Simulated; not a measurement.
`C=[CH][Al]([F])[F]` + H₂Se → `[F][Al]([F])[SeH]` + `C=C` at 600 K and 1 bar (ligand exchange at the Al–C bond).

Calculated with an electronic-structure code (gas phase, PBE0-D4/def2-TZVP geometries, no zero-point term in ΔE). CCSD(T)/CBS adds triple-zeta CCSD(T) − MP2 to the extrapolated MP2 energy (def2 sets, frozen cores). This one scheme is used for every species. For Se outer-core shells are correlated without core-valence functions, which leaves a few kJ/mol of doubt a bond. Scalar relativity is left out up to krypton. Each species was taken in one conformer, which may not be the lowest.

| species | CCSD(T)/CBS energy (Eh) | H − E (kJ/mol) | S (J/(mol·K)) |
| --- | --- | --- | --- |
| `C=[CH][Al]([F])[F]` | -519.65388 | 176.7 | 409.8 |
| H₂Se | -2401.89790 | 57.0 | 244.8 |
| `[F][Al]([F])[SeH]` | -2843.11067 | 79.5 | 389.3 |
| `C=C` | -78.48111 | 161.6 | 257.2 |

H − E and S are ideal-gas, rigid-rotor, harmonic terms from PBE0-D4/def2-TZVP, for one conformer and one mirror image of each species. 1 Eh = 2625.50 kJ/mol, R = 8.31446 J/(mol·K).

Q: By hand: ΔE, ΔH, ΔS and ΔG.

A: ΔE = (-2843.11067) + (-78.48111) − (-519.65388) − (-2401.89790) = -0.04000 Eh = -105.0 kJ/mol. Δ(H − E) = 79.5 + 161.6 − 176.7 − 57.0 = 7.4, so ΔH = -97.6 kJ/mol. ΔS = 389.3 + 257.2 − 409.8 − 244.8 = -8.1 J/(mol·K). ΔG = -97.6 − 600 × (-8.1)/1000 = -92.7 kJ/mol.

Q: By hand: the equilibrium constant, and the temperature at which ΔG would vanish if ΔH and ΔS stayed fixed.

A: log₁₀ K = −ΔG/(RT ln 10) = 8.1. ΔG = 0 at ΔH/ΔS = 12049 K, far beyond where these terms or the molecules hold.

The number of gas molecules stays the same, so ΔS is small and ΔH decides. A doubt of 5 kJ/mol in ΔE shifts log₁₀ K by 0.4 here. Other conformers and mirror images would add mixing entropy, several J/(mol·K) or more a flexible species. These are equilibria of isolated gas molecules and say nothing of rates. Largest T1 diagnostic: 0.013 (customary marks: 0.02 for closed shells, 0.045 for open ones).

Wall times of runs on species here (3 to 8 atoms): PBE0-D4/def2-TZVP relaxation (4 runs), 2.9 to 39 s each; PBE0-D4/def2-TZVP vibrational analysis (4 runs), 4.5 s to 2.1 min each. They ran on 2 threads of AMD EPYC 7R13 (where recorded). Some hosts were shared, and the program was a development build.
